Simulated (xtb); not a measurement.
Species: FH9O4 (charge 0, multiplicity 1).

Level of theory: GFN2-xTB (xtb 6.7.1).

```
xtb start.xyz --ohess tight --gfn 2 --chrg 0 --uhf 0 --iterations 400

# start.xyz
14

F     -1.046300     0.279600    -1.242000
H     -0.504000    -0.471100    -0.822000
O      0.184900    -1.422900    -0.052800
H      0.866900    -0.890200     0.416400
H     -0.520600    -1.605400     0.590200
O      1.930500     0.321500     0.978100
H      2.881200     0.224300     0.953900
H      1.708000     1.041700     0.351700
O     -2.331200    -1.140300     1.004500
H     -2.361800    -0.395200     0.392500
H     -3.100000    -1.681800     0.818800
O      1.105500     2.021900    -0.972200
H      0.963800     1.418700    -1.707200
H      0.223000     2.299200    -0.709800
```

Output:

```
[...]
         :: -> dispersion             -0.004154502600 Eh    ::
         :: repulsion energy           0.134142161794 Eh    ::
         :: add. restraining           0.000000000000 Eh    ::
         :: total charge              -0.000000000000 e     ::
         :::::::::::::::::::::::::::::::::::::::::::::::::::::

           -------------------------------------------------
          |                Numerical Hessian                |
           -------------------------------------------------
step length          :   0.00500
SCC accuracy         :   0.30000
Hessian scale factor :   1.00000
frozen atoms in %    :   0.00000    0
RMS gradient         :   0.00019
estimated CPU  time      0.01 min
estimated wall time      0.01 min

writing file <hessian>.

 projected vibrational frequencies (cm⁻¹)
eigval :       -0.00    -0.00     0.00     0.00     0.00     0.00
eigval :       22.32    55.35    83.97   107.73   132.07   181.12
eigval :      196.58   203.96   241.64   259.05   285.71   309.05
eigval :      316.99   424.51   443.35   467.51   555.20   591.70
eigval :      636.31   750.80   840.67  1123.95  1177.33  1491.16
eigval :     1524.16  1534.98  1546.25  2044.33  3077.19  3221.18
eigval :     3409.93  3480.81  3561.79  3657.94  3664.31  3665.53
           -------------------------------------------------
          |                Property Printout                |
           -------------------------------------------------

    * Orbital Energies and Occupations

         #    Occupation            Energy/Eh            Energy/eV
      -------------------------------------------------------------
         1        2.0000           -0.7337207             -19.9656
       ...           ...                  ...                  ...
         8        2.0000           -0.5696777             -15.5017
         9        2.0000           -0.5648601             -15.3706
        10        2.0000           -0.5426700             -14.7668
        11        2.0000           -0.5244033             -14.2697
        12        2.0000           -0.5222405             -14.2109
        13        2.0000           -0.5129442             -13.9579
        14        2.0000           -0.5037963             -13.7090
        15        2.0000           -0.4567981             -12.4301
        16        2.0000           -0.4511653             -12.2768
        17        2.0000           -0.4475289             -12.1779
        18        2.0000           -0.4454637             -12.1217
        19        2.0000           -0.4447604             -12.1025
        20        2.0000           -0.4418395             -12.0231 (HOMO)
        21                          0.0144360               0.3928 (LUMO)
        22                          0.0606588               1.6506
        23                          0.1078607               2.9350
        24                          0.1547296               4.2104
        25                          0.2322137               6.3189
        26                          0.2598469               7.0708
        27                          0.2793192               7.6007
        28                          0.2898686               7.8877
        29                          0.3072332               8.3602
      -------------------------------------------------------------
                  HL-Gap            0.4562755 Eh           12.4159 eV
             Fermi-level           -0.2137017 Eh           -5.8151 eV

     #   Z          covCN         q      C6AA      α(0)
     1   9 F        0.727    -0.554    15.627     4.668
     2   1 H        0.872     0.414     0.454     1.055
     3   8 O        1.751    -0.577    24.579     6.694
     4   1 H        0.802     0.341     0.611     1.228
     5   1 H        0.804     0.326     0.647     1.264
     6   8 O        1.608    -0.605    25.300     6.789
     7   1 H        0.806     0.283     0.773     1.381
     8   1 H        0.803     0.331     0.636     1.253
     9   8 O        1.610    -0.586    24.851     6.728
    10   1 H        0.805     0.317     0.671     1.287
    11   1 H        0.806     0.283     0.773     1.381
    12   8 O        1.610    -0.594    25.047     6.755
    13   1 H        0.804     0.334     0.628     1.245
    14   1 H        0.805     0.286     0.764     1.373

 Mol. C6AA /au·bohr⁶  :        966.580565
 Mol. C8AA /au·bohr⁸  :      17149.716880
 Mol. α(0) /au        :         43.100723

Wiberg/Mayer (AO) data.
largest (>0.10) Wiberg bond orders for each atom

 ---------------------------------------------------------------------------
     #   Z sym  total        # sym  WBO       # sym  WBO       # sym  WBO
 ---------------------------------------------------------------------------
     1   9 F    0.714 --     2 H    0.594
     2   1 H    0.829 --     1 F    0.594     3 O    0.233
     3   8 O    2.028 --     5 H    0.863     4 H    0.810     2 H    0.233
     4   1 H    0.884 --     3 O    0.810
     5   1 H    0.894 --     3 O    0.863
     6   8 O    1.882 --     7 H    0.917     8 H    0.830
     7   1 H    0.920 --     6 O    0.917
     8   1 H    0.891 --     6 O    0.830
     9   8 O    1.856 --    11 H    0.917    10 H    0.890
    10   1 H    0.899 --     9 O    0.890
    11   1 H    0.920 --     9 O    0.917
    12   8 O    1.879 --    14 H    0.916    13 H    0.864
    13   1 H    0.889 --    12 O    0.864
    14   1 H    0.918 --    12 O    0.916
 ---------------------------------------------------------------------------

Topologies differ in total number of bonds
Writing topology from bond orders to xtbtopo.mol

molecular dipole:
                 x           y           z       tot (Debye)
 q only:       -0.198       0.075       0.388
   full:       -0.426       0.183       0.323       1.437
molecular quadrupole (traceless):
                xx          xy          yy          xz          yz          zz
 q only:        7.045       1.160       0.950      -0.733      -0.701      -7.995
  q+dip:       10.015       1.751       0.592      -0.392      -0.714     -10.608
   full:       10.263       1.876       0.494      -0.399      -0.773     -10.758

           -------------------------------------------------
          |                Geometry Summary                 |
           -------------------------------------------------

      molecular mass/u    :       92.0674896
   center of mass at/Å    :       -0.0117774      -0.0425653      -0.1186805
  moments of inertia/u·Å² :        0.1694985E+03   0.2929540E+03   0.3654767E+03
rotational constants/cm⁻¹ :        0.9945593E-01   0.5754362E-01   0.4612506E-01

 * 8 selected distances

     #   Z          #   Z                                           value/Å
     3   8 O        4   1 H                                       0.9891605 (max)
     3   8 O        5   1 H                                       0.9725271
Molecule has no symmetry elements
It seems to be the C1 point group
     6   8 O        7   1 H                                       0.9581665
     6   8 O        8   1 H                                       0.9821579
     9   8 O       10   1 H                                       0.9644740
     9   8 O       11   1 H                                       0.9581066 (min)
    12   8 O       13   1 H                                       0.9688939
    12   8 O       14   1 H                                       0.9586065

 * 1 distinct bonds (by element types)

   Z      Z             #   av. dist./Å        max./Å        min./Å
   1 H    8 O           8     0.9690116     0.9891605     0.9581066

           -------------------------------------------------
          |               Frequency Printout                |
           -------------------------------------------------
 projected vibrational frequencies (cm⁻¹)
eigval :       -0.00    -0.00     0.00     0.00     0.00     0.00
eigval :       22.32    55.35    83.97   107.73   132.07   181.12
eigval :      196.58   203.96   241.64   259.05   285.71   309.05
eigval :      316.99   424.51   443.35   467.51   555.20   591.70
eigval :      636.31   750.80   840.67  1123.95  1177.33  1491.16
eigval :     1524.16  1534.98  1546.25  2044.33  3077.19  3221.18
eigval :     3409.93  3480.81  3561.79  3657.94  3664.31  3665.53
 reduced masses (amu)
   1: 14.59   2: 14.71   3: 15.35   4: 15.31   5: 14.71   6: 14.81   7: 14.61   8: 13.57
   9: 15.70  10: 15.39  11:  2.75  12: 10.97  13:  6.82  14: 11.31  15:  9.18  16:  4.75
  17:  8.62  18:  7.93  19:  6.47  20:  4.09  21:  7.83  22:  7.01  23:  1.99  24:  2.41
  25:  2.88  26:  2.08  27:  2.07  28:  1.76  29:  1.50  30:  2.01  31:  2.04  32:  2.12
  33:  2.15  34:  1.94  35:  1.93  36:  1.87  37:  1.77  38:  1.86  39:  1.85  40:  1.83
  41:  1.84  42:  1.83
 IR intensities (km·mol⁻¹)
   1:  0.13   2:  0.18   3:  0.11   4:  0.16   5:  0.12   6:  0.05   7:  1.52   8:  5.83
   9:  1.89  10: 13.53  11: 56.78  12: 49.26  13: 47.24  14: 45.68  15: 18.08  16:  7.48
  17:128.65  18:148.39  19: 68.55  20: 73.91  21:200.33  22:194.58  23: 65.60  24:370.25
  25: 32.27  26:269.70  27:332.35  28:279.59  29:265.43  30:145.02  31: 68.40  32:259.96
  33:237.89  34:******  35:******  36:812.77  37:213.93  38:253.27  39: 85.85  40: 10.47
  41: 16.91  42: 15.19
 Raman intensities (Ä⁴*amu⁻¹)
   1:  0.00   2:  0.00   3:  0.00   4:  0.00   5:  0.00   6:  0.00   7:  0.00   8:  0.00
   9:  0.00  10:  0.00  11:  0.00  12:  0.00  13:  0.00  14:  0.00  15:  0.00  16:  0.00
  17:  0.00  18:  0.00  19:  0.00  20:  0.00  21:  0.00  22:  0.00  23:  0.00  24:  0.00
  25:  0.00  26:  0.00  27:  0.00  28:  0.00  29:  0.00  30:  0.00  31:  0.00  32:  0.00
  33:  0.00  34:  0.00  35:  0.00  36:  0.00  37:  0.00  38:  0.00  39:  0.00  40:  0.00
  41:  0.00  42:  0.00
 output can be read by thermo (or use thermo option).
 writing <g98.out> molden fake output.
 recommended (thermochemical) frequency scaling factor: 1.0
           -------------------------------------------------
          |             Thermodynamic Functions             |
           -------------------------------------------------

c1  symmetry found (for desy threshold:  0.10E+00) used in thermo

          ...................................................
          :                      SETUP                      :
          :.................................................:
          :  # frequencies                          36      :
          :  # imaginary freq.                       0      :
          :  linear?                             false      :
          :  only rotor calc.                    false      :
          :  symmetry                               c1      :
          :  rotational number                       1      :
          :  scaling factor                  1.0000000      :
          :  rotor cutoff                   50.0000000 cm⁻¹ :
          :  imag. cutoff                  -20.0000000 cm⁻¹ :
          :.................................................:

    mode    ω/cm⁻¹     T·S(HO)/kcal·mol⁻¹    T·S(FR)/kcal·mol⁻¹   T·S(vib)
   ------------------------------------------------------------------------
       1     22.32    -1.91299 (  3.82%)    -1.29466 ( 96.18%)    -1.31828
       2     55.35    -1.37644 ( 60.02%)    -1.02613 ( 39.98%)    -1.23639
       3     83.97    -1.13171 ( 88.83%)    -0.90274 ( 11.17%)    -1.10614
       4    107.73    -0.98670 ( 95.57%)    -0.82898 (  4.43%)    -0.97970
       5    132.07    -0.86931 ( 97.99%)    -0.76867 (  2.01%)    -0.86728
       6    181.12    -0.69075 ( 99.42%)    -0.67514 (  0.58%)    -0.69066
       7    196.58    -0.64547 ( 99.58%)    -0.65090 (  0.42%)    -0.64549
       8    203.96    -0.62525 ( 99.64%)    -0.63998 (  0.36%)    -0.62531
       9    241.64    -0.53391 ( 99.82%)    -0.58976 (  0.18%)    -0.53401
      10    259.05    -0.49736 ( 99.86%)    -0.56916 (  0.14%)    -0.49746
      11    285.71    -0.44700 ( 99.91%)    -0.54015 (  0.09%)    -0.44709
   ------------------------------------------------------------------------

   temp. (K)  partition function   enthalpy   heat capacity  entropy
                                   cal/mol     cal/K/mol   cal/K/mol   J/K/mol
 298.15  VIB  0.241E+05             5852.830     31.658     37.106
         ROT  0.325E+06              888.752      2.981     28.205
         INT  0.785E+10             6741.583     34.639     65.311
         TR   0.855E+27             1481.254      4.968     39.454
         TOT                        8222.8365    39.6067   104.7647   438.3357

       T/K    H(0)-H(T)+PV         H(T)/Eh          T*S/Eh         G(T)/Eh
   ------------------------------------------------------------------------
    298.15    0.131039E-01    0.116274E+00    0.497771E-01    0.664969E-01
   ------------------------------------------------------------------------

         :::::::::::::::::::::::::::::::::::::::::::::::::::::
         ::                  THERMODYNAMIC                  ::
         :::::::::::::::::::::::::::::::::::::::::::::::::::::
         :: total free energy         -25.501400040466 Eh   ::
         ::.................................................::
         :: total energy              -25.567896954002 Eh   ::
         :: zero point energy           0.103170102808 Eh   ::
         :: G(RRHO) w/o ZPVE           -0.036673189272 Eh   ::
         :: G(RRHO) contrib.            0.066496913536 Eh   ::
         :::::::::::::::::::::::::::::::::::::::::::::::::::::

optimized geometry written to: xtbopt.xyz

           -------------------------------------------------
          | TOTAL ENERGY              -25.567896954002 Eh   |
          | TOTAL ENTHALPY            -25.451622927185 Eh   |
          | TOTAL FREE ENERGY         -25.501400040466 Eh   |
          | GRADIENT NORM               0.000185753965 Eh/α |
          | HOMO-LUMO GAP              12.415887418400 eV   |
           -------------------------------------------------

------------------------------------------------------------------------
```

Cost: very roughly 0.5 core-seconds.
